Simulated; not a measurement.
The numbers below are computed, except where a source is named.
Problem. Neutral roentgenium, [Rn] 5f14 6d10 7s1. Level of theory: non-relativistic Kohn-Sham, exchange-only PBE, spin-polarised, spherical densities, point nucleus (a radial shooting solver on a logarithmic mesh with Libxc functionals). Every spin shell is full or empty, so the densities are truly spherical. Functionals are evaluated on that one density, not self-consistently. Rank these exchange functionals by their error against the exact value of the orbitals, and give that value: LDA, RPBE, WC, AM05, SOGGA, B86b, SCAN, TASK.

Solution. Exact: -586.827 hartree. From best to worst, with 100 (|E| - |E exact|)/|E exact| (equal figures are ties): B86b -0.05, SCAN -0.06, RPBE -0.26, WC -0.56, SOGGA -1.60, TASK -1.62, AM05 -3.15, LDA -3.29.

Run time: the calculation behind this needed 0.34 s (wall time) on one thread of Arm Neoverse V2. The host was shared with other jobs, which can slow a run.
